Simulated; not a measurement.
Program: an electronic-structure code.

input.yaml

```yaml
crystal:
  periodic: [false, false, false]
  atoms:
    - { symbol: Sn, position_ang: [0.368792, -0.034864, 0.037542] }
    - { symbol: C, position_ang: [0.377049, -0.12748, 2.209882] }
    - { symbol: H, position_ang: [-0.655156, -0.141436, 2.589786] }
    - { symbol: H, position_ang: [0.893074, -1.039139, 2.546419] }
    - { symbol: H, position_ang: [0.89699, 0.74972, 2.623202] }
    - { symbol: C, position_ang: [2.401081, 0.032212, -0.73394] }
    - { symbol: H, position_ang: [2.952368, -0.866753, -0.421024] }
    - { symbol: H, position_ang: [2.387893, 0.076759, -1.832749] }
    - { symbol: H, position_ang: [2.921164, 0.921418, -0.348178] }
    - { symbol: H, position_ang: [-0.487895, 1.374978, -0.476587] }
    - { symbol: H, position_ang: [-0.441577, -1.423498, -0.595723] }
    - { symbol: H, position_ang: [-3.759495, 0.270423, 1.336521] }
    - { symbol: H, position_ang: [0.518792, 0.065136, 0.037542] }
basis:
  gaussian: { orbitals: def2-SVP }
hamiltonian:
  xc: b3lyp
neb:
  order_check: false
  images: 5
  f_tol: 0.03
  max_iterations: 3
  final_atoms:
    - { symbol: Sn, position_ang: [-0.33070305, 0.05358937, -1.27563594] }
    - { symbol: C, position_ang: [-0.16395595, 0.27386369, 3.42187089] }
    - { symbol: H, position_ang: [-0.4811491, 0.25457359, 4.47428002] }
    - { symbol: H, position_ang: [0.79070742, -0.26165579, 3.31872056] }
    - { symbol: H, position_ang: [-0.03718592, 1.31666532, 3.09747725] }
    - { symbol: C, position_ang: [1.70726155, -0.42841126, -0.70113436] }
    - { symbol: H, position_ang: [1.92477474, -1.47899536, -0.94325468] }
    - { symbol: H, position_ang: [2.41236898, 0.21820348, -1.24335184] }
    - { symbol: H, position_ang: [1.83706994, -0.27417175, 0.37996179] }
    - { symbol: H, position_ang: [-0.66934283, 1.70923696, -0.94252821] }
    - { symbol: H, position_ang: [-0.55523017, -0.23062768, -2.96022863] }
    - { symbol: H, position_ang: [-1.44013896, -0.92743833, -0.39561751] }
    - { symbol: H, position_ang: [-0.92817464, -0.21383124, 2.80013866] }
  initial_path: idpp
```

Command:

```bash
$ dft run input.yaml --threads 2 --pin off --max-ram 3072MiB --backend cpu --events-out ev --progress --plain --runs-dir out
```

Problem. What happens when this is run, and what is wrong with the input?

Solution. The last atom was typed 0.18 Å from the first. The program accepted the input, but its numbers aren't properties of this system. The run ended unconverged.

```
WARN: NEB end point (image 0): max|allowed force component| = 8.105e3 eV/Å (the criterion of neb.relax_end_points is 1.000e-2). That is over neb.f_tol: it is no minimum, so the barrier can be far off. Relax it first
NEB end point (image 6): max|allowed force component| = 1.189e-2 eV/Å (the criterion of neb.relax_end_points is 1.000e-2)
NEB iter   1: max|band force component| = 8.038e1 eV/Å  barrier→ = 0.0000 eV  barrier← = 1147.1946 eV  Δτ_max = 0.2000 Å  (299 SCF iters)
NEB iter   2: max|band force component| = 3.549e1 eV/Å  barrier→ = 0.0000 eV  barrier← = 1147.1946 eV  Δτ_max = 0.2000 Å  (191 SCF iters)
NEB iter   3: max|band force component| = 1.800e1 eV/Å  barrier→ = 0.0000 eV  barrier← = 1147.1946 eV  Δτ_max = 0.2000 Å  (185 SCF iters)
Error: NEB band did not converge after 3 iterations: max|band force component| = 1.80e1 eV/Å (threshold 3.0e-2); raise `neb.max_iterations` in a new run, which can start from the last band evaluated (`neb.initial_path`, with `crystal.atoms` and `neb.final_atoms` set to its first and last images), …
```

Run time: the B3LYP/def2-SVP path search behind this (13 atoms in its input) lasted 47 s of wall time on 2 threads of Arm Neoverse V2, with a peak memory of 0.23 GiB. The host was shared, so the time is rough. The program was a development build.
